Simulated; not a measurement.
Question: Spin polarisation of the 2p5 shell in F. Start: [He] 2s2 2p(up 2.5, down 2.5); electrons of 2p are moved from spin down to spin up, other shells keep equal spins. All-electron calculation, scalar-relativistic Kohn-Sham, PBE, spin-polarised, spherical densities, finite nucleus; Fermi nuclear charge, rms radius of each element as measured or else 0.836 A^(1/3) + 0.57 fm. Program: a radial shooting solver on a logarithmic mesh with Libxc functionals. Estimate the energy gained and the exchange splitting at a moment of 1 Bohr magnetons.

Answer: At moment 1 the spin-polarisation energy is -0.407 eV and the 2p exchange splitting 1.629 eV, that is 1.629 eV per Bohr magneton; E = -I m^2/4 would give I = 1.628 eV.

Of two timed runs behind this, the shorter took 0.12 s of wall time and the longer 0.14 s, on one thread (processor not recorded).
